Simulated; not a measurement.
Reaction (formal exchange of groups at the Si–H bond): `Cl[SiH2][O][GeH3]` + `FC(F)=C(F)Cl` → `Cl[SiH](Cl)[O][GeH3]` + `FC=C(F)F`

Computed with an electronic-structure code on PBE0-D4/def2-TZVP structures; ΔE is electronic, products minus reactants. CCSD(T)/CBS is the MP2 limit (def2-TZVPP, def2-QZVPP) plus CCSD(T) − MP2 in def2-TZVPP, frozen cores. This one scheme is used for every species. DFT in def2-TZVPP. B3LYP here is the variant with VWN-RPA as its local correlation; programs differ in this. For Ge outer-core shells are correlated without core-valence functions, which leaves a few kJ/mol of doubt a bond. Scalar relativity is left out up to krypton. Each species was taken in one conformer, which may not be the lowest.

`Cl[SiH2][O][GeH3]`:

Cartesian coordinates in Å:
```
Cl 2.203 -0.646 -1.081
Si 0.184 -0.476 -1.462
O -0.646 -0.389 -0.077
Ge -0.415 0.454 1.480
H 0.022 0.753 -2.273
H -0.238 -1.684 -2.201
H 0.051 1.888 1.183
H 0.632 -0.326 2.284
H -1.793 0.427 2.147
```

`FC(F)=C(F)Cl`:

Z-matrix (Å, degrees):
```
C
F 1 1.307
C 1 1.324 2 124.1
F 1 1.308 2 112.6 3 180.0
F 3 1.324 1 120.3 2 180.0
Cl 3 1.693 1 123.9 2 0.0
```

`Cl[SiH](Cl)[O][GeH3]`:

Z-matrix (Å, degrees):
```
Si
Cl 1 2.045
O 1 1.603 2 110.8
Cl 1 2.048 2 107.4 3 120.8
H 1 1.469 2 108.9 3 -121.4
Ge 3 1.792 1 135.2 2 67.3
H 6 1.532 3 106.7 1 93.6
H 6 1.531 3 104.8 1 -147.2
H 6 1.534 3 108.2 1 -27.1
```

`FC=C(F)F`:

```xyz
6

F     0.656   -1.561   -0.507
C    -0.063   -0.669    0.174
C     0.014    0.618   -0.110
F     0.765    1.139   -1.045
F    -0.674    1.532    0.532
H    -0.697   -1.059    0.955
```

| level | ΔE (kJ/mol) |
| --- | --- |
| PBE-D4 | -172.6 |
| PBE0-D4 | -180.6 |
| ωB97X-V | -181.1 |
| PBE | -170.5 |
| B3LYP | -178.8 |
| BHLYP | -187.4 |
| CAM-B3LYP | -180.6 |
| MP2/CBS(def2) | -191.7 |

(1) What does CCSD(T)/CBS give? (An estimate is asked.)

Largest T1 diagnostic among the species: 0.013.

Results:

(1) Computed: -187.5 kJ/mol. The listed levels differ from it by 14.9, 6.9, 6.4, 17.0, 8.7, 0.1, 6.9, -4.2 kJ/mol.

At CCSD(T), def2-SVP lies +11.9 kJ/mol from the extrapolated value and def2-TZVPP +3.7 kJ/mol. In def2-TZVPP, CCSD(T) changes the Hartree–Fock value by +12.2 kJ/mol (the triples alone add +2.6 kJ/mol) and MP2 changes it by +8.0 kJ/mol. From BLYP to BHLYP (50 % exact exchange), in def2-TZVPP and without D4, ΔE moves by −15.3 kJ/mol.

CCSD(T)/CBS has its own doubt, a few kJ/mol and more with outer-core shells, so smaller differences from it don't rank the levels.

Wall times of runs on species here (6 to 9 atoms): PBE-D4/def2-TZVPP single point (4 runs), 1.2 to 5 s each on 2 to 4 threads; CCSD(T)/def2-SVP single point (4 runs), 2.2 to 15 s each on 2 to 4 threads; wB97X-V/def2-TZVPP single point (4 runs), 3.1 to 17 s each on 2 to 4 threads; CCSD(T)/def2-QZVPP single point, 23 s on one NVIDIA H100 GPU, with 2 threads; PBE0-D4/def2-TZVP relaxation (4 runs), 12 s to 5.7 min each on 2 to 4 threads; PBE0-D4/def2-TZVP vibrational analysis (3 runs), 42 s to 7.6 min each on 2 to 4 threads. They ran on AMD EPYC 7B13 or Arm Neoverse V1 (where recorded). Some hosts and some GPUs were shared, so the times are rough. The program was a development build.
